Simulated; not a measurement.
`SP1N[SiH2]1`. Charge 0, multiplicity 1.

```xyz
8

S    -0.885   -1.538   -1.263
P    -1.069   -0.340    0.510
N     0.542    0.021    1.060
Si    0.307    1.270   -0.076
H    -1.354   -2.657   -0.686
H     1.248   -0.605    1.408
H     0.231    2.655    0.439
H     0.979    1.194   -1.394
```

What are the harmonic wavenumbers in cm⁻¹ at PBE0-D4/def2-TZVP (finite differences of forces, unscaled)? (Estimate.)

The program gave: 135, 237, 269, 352, 435, 496, 517, 613, 650, 739, 812, 912, 987, 1005, 2240, 2257, 2697, 3648.

Is this a minimum?

Yes, all 18 modes are real.

Give the ideal-gas thermochemistry at 298.15 K and 1 bar (rigid rotor, harmonic oscillator; point group C1, symmetry number 1).

Zero-point energy 113.7 kJ/mol; H(298) − E = 132.2 kJ/mol; entropy 325.7 J/(mol·K), of which translation 167.4, rotation 111.6, vibration 46.8; G(298) − E = 35.1 kJ/mol.

Wall times of runs on this molecule (8 atoms): PBE0-D4/def2-TZVP relaxation, 38 s; PBE0-D4/def2-TZVP vibrational analysis, 2.3 min. They ran on 2 threads of Arm Neoverse V2. The hosts were shared with other jobs. The program was a development build.
